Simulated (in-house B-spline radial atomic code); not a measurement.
Whole-atom quantities along the 66-electron series, configuration [Kr] 4d10 4f14 5s2 5p4. Breit and QED terms are first order and not part of the total energy; the density at the nucleus is averaged over the nuclear charge. Computed with a B-spline radial code for spherical atoms: Dirac-Hartree-Fock, average of the configuration, finite nuclei.

For ions that NIST doesn't list, the configuration is carried over from the isoelectronic series.

```json
{"ion": "Lr37+", "Z": "103", "E/Z² (Eh)": "-3.4921", "Σ<r²> (bohr²)": "5.2179", "n(0)/Z³ (bohr⁻³)": "12.266", "Lamb diamagnetic shielding (ppm)": "16515.9", "repulsion over attraction": "0.10273", "Breit energy (eV)": "1502.59", "vacuum polarisation (eV)": "-437.39", "Dirac less non-relativistic energy (Eh)": "-4143.95"}
{"ion": "Rf38+", "Z": "104", "E/Z² (Eh)": "-3.512", "Σ<r²> (bohr²)": "5.0488", "n(0)/Z³ (bohr⁻³)": "12.973", "Lamb diamagnetic shielding (ppm)": "16825.5", "repulsion over attraction": "0.1014", "Breit energy (eV)": "1558.55", "vacuum polarisation (eV)": "-466.57", "Dirac less non-relativistic energy (Eh)": "-4350.49"}
{"ion": "Db39+", "Z": "105", "E/Z² (Eh)": "-3.5322", "Σ<r²> (bohr²)": "4.8873", "n(0)/Z³ (bohr⁻³)": "13.729", "Lamb diamagnetic shielding (ppm)": "17142.7", "repulsion over attraction": "0.10008", "Breit energy (eV)": "1616.34", "vacuum polarisation (eV)": "-497.83", "Dirac less non-relativistic energy (Eh)": "-4566.39"}
{"ion": "Sg40+", "Z": "106", "E/Z² (Eh)": "?", "Σ<r²> (bohr²)": "?", "n(0)/Z³ (bohr⁻³)": "?", "Lamb diamagnetic shielding (ppm)": "?", "repulsion over attraction": "?", "Breit energy (eV)": "?", "vacuum polarisation (eV)": "?", "Dirac less non-relativistic energy (Eh)": "?"}
{"ion": "Bh41+", "Z": "107", "E/Z² (Eh)": "-3.5732", "Σ<r²> (bohr²)": "4.5859", "n(0)/Z³ (bohr⁻³)": "15.41", "Lamb diamagnetic shielding (ppm)": "17801.7", "repulsion over attraction": "0.097428", "Breit energy (eV)": "1737.69", "vacuum polarisation (eV)": "-567.27", "Dirac less non-relativistic energy (Eh)": "-5027.99"}
{"ion": "Hs42+", "Z": "108", "E/Z² (Eh)": "-3.5941", "Σ<r²> (bohr²)": "4.4449", "n(0)/Z³ (bohr⁻³)": "16.373", "Lamb diamagnetic shielding (ppm)": "18144.8", "repulsion over attraction": "0.096103", "Breit energy (eV)": "1801.45", "vacuum polarisation (eV)": "-606", "Dirac less non-relativistic energy (Eh)": "-5274.93"}
{"ion": "Mt43+", "Z": "109", "E/Z² (Eh)": "-3.6152", "Σ<r²> (bohr²)": "4.3101", "n(0)/Z³ (bohr⁻³)": "17.262", "Lamb diamagnetic shielding (ppm)": "18495.4", "repulsion over attraction": "0.094791", "Breit energy (eV)": "1867.19", "vacuum polarisation (eV)": "-646.76", "Dirac less non-relativistic energy (Eh)": "-5531.81"}
{"ion": "Ds44+", "Z": "110", "E/Z² (Eh)": "-3.6366", "Σ<r²> (bohr²)": "4.1809", "n(0)/Z³ (bohr⁻³)": "18.262", "Lamb diamagnetic shielding (ppm)": "18856.5", "repulsion over attraction": "0.093475", "Breit energy (eV)": "1935.21", "vacuum polarisation (eV)": "-690.77", "Dirac less non-relativistic energy (Eh)": "-5800.78"}
{"ion": "Rg45+", "Z": "111", "E/Z² (Eh)": "-3.6583", "Σ<r²> (bohr²)": "4.057", "n(0)/Z³ (bohr⁻³)": "19.424", "Lamb diamagnetic shielding (ppm)": "19229.6", "repulsion over attraction": "0.092154", "Breit energy (eV)": "2005.67", "vacuum polarisation (eV)": "-738.6", "Dirac less non-relativistic energy (Eh)": "-6082.9"}
{"ion": "Cn46+", "Z": "112", "E/Z² (Eh)": "-3.6804", "Σ<r²> (bohr²)": "3.9382", "n(0)/Z³ (bohr⁻³)": "20.614", "Lamb diamagnetic shielding (ppm)": "19613.2", "repulsion over attraction": "0.090836", "Breit energy (eV)": "2078.5", "vacuum polarisation (eV)": "-789.67", "Dirac less non-relativistic energy (Eh)": "-6377.43"}
{"ion": "Fl48+", "Z": "114", "E/Z² (Eh)": "?", "Σ<r²> (bohr²)": "?", "n(0)/Z³ (bohr⁻³)": "?", "Lamb diamagnetic shielding (ppm)": "?", "repulsion over attraction": "?", "Breit energy (eV)": "?", "vacuum polarisation (eV)": "?", "Dirac less non-relativistic energy (Eh)": "?"}
{"ion": "Mc49+", "Z": "115", "E/Z² (Eh)": "-3.7489", "Σ<r²> (bohr²)": "3.6093", "n(0)/Z³ (bohr⁻³)": "24.842", "Lamb diamagnetic shielding (ppm)": "20840.4", "repulsion over attraction": "0.086869", "Breit energy (eV)": "2312.98", "vacuum polarisation (eV)": "-968.14", "Dirac less non-relativistic energy (Eh)": "-7346.13"}
{"ion": "Lv50+", "Z": "116", "E/Z² (Eh)": "?", "Σ<r²> (bohr²)": "?", "n(0)/Z³ (bohr⁻³)": "?", "Lamb diamagnetic shielding (ppm)": "?", "repulsion over attraction": "?", "Breit energy (eV)": "?", "vacuum polarisation (eV)": "?", "Dirac less non-relativistic energy (Eh)": "?"}
{"ion": "Ts51+", "Z": "117", "E/Z² (Eh)": "-3.7967", "Σ<r²> (bohr²)": "3.4106", "n(0)/Z³ (bohr⁻³)": "28.211", "Lamb diamagnetic shielding (ppm)": "21729.4", "repulsion over attraction": "0.084216", "Breit energy (eV)": "2483.86", "vacuum polarisation (eV)": "-1111.39", "Dirac less non-relativistic energy (Eh)": "-8069.48"}
{"ion": "Og52+", "Z": "118", "E/Z² (Eh)": "-3.8214", "Σ<r²> (bohr²)": "3.3168", "n(0)/Z³ (bohr⁻³)": "30.129", "Lamb diamagnetic shielding (ppm)": "22198.6", "repulsion over attraction": "0.082883", "Breit energy (eV)": "2574.19", "vacuum polarisation (eV)": "-1191.92", "Dirac less non-relativistic energy (Eh)": "-8457.3"}
```

Task: Fill in the row of Sg40+.

Result: E/Z² (Eh): -3.5526; Σ<r²> (bohr²): 4.7332; n(0)/Z³ (bohr⁻³): 14.54; Lamb diamagnetic shielding (ppm): 17467.9; repulsion over attraction: 0.098751; Breit energy (eV): 1676.02; vacuum polarisation (eV): -531.34; Dirac less non-relativistic energy (Eh): -4792.06.

Task: Fill in the row of Fl48+.

Result: E/Z² (Eh): -3.7257; Σ<r²> (bohr²): 3.7146; n(0)/Z³ (bohr⁻³): 23.288; Lamb diamagnetic shielding (ppm): 20417.3; repulsion over attraction: 0.088196; Breit energy (eV): 2231.99; vacuum polarisation (eV): -903.89; Dirac less non-relativistic energy (Eh): -7008.06.

Task: Fill in the row of Lv50+.

Result: E/Z² (Eh): -3.7726; Σ<r²> (bohr²): 3.5081; n(0)/Z³ (bohr⁻³): 26.436; Lamb diamagnetic shielding (ppm): 21276.7; repulsion over attraction: 0.085546; Breit energy (eV): 2396.82; vacuum polarisation (eV): -1036.84; Dirac less non-relativistic energy (Eh): -7699.21.

Task: With what power of Z does the column «Dirac less non-relativistic energy (Eh)» change over this range?

Result: A fit of the logarithm of its size against log Z from Z = 103 to 118 has slope 5.25. An unscreened hydrogenic electron would give 4 at low Z; screening makes the apparent power larger near the neutral end, and relativity raises it again at high Z.

Run times: 30 timed runs behind this took 0.06 to 1.7 s of wall time each (median 0.44 s), on one thread (processor not recorded).
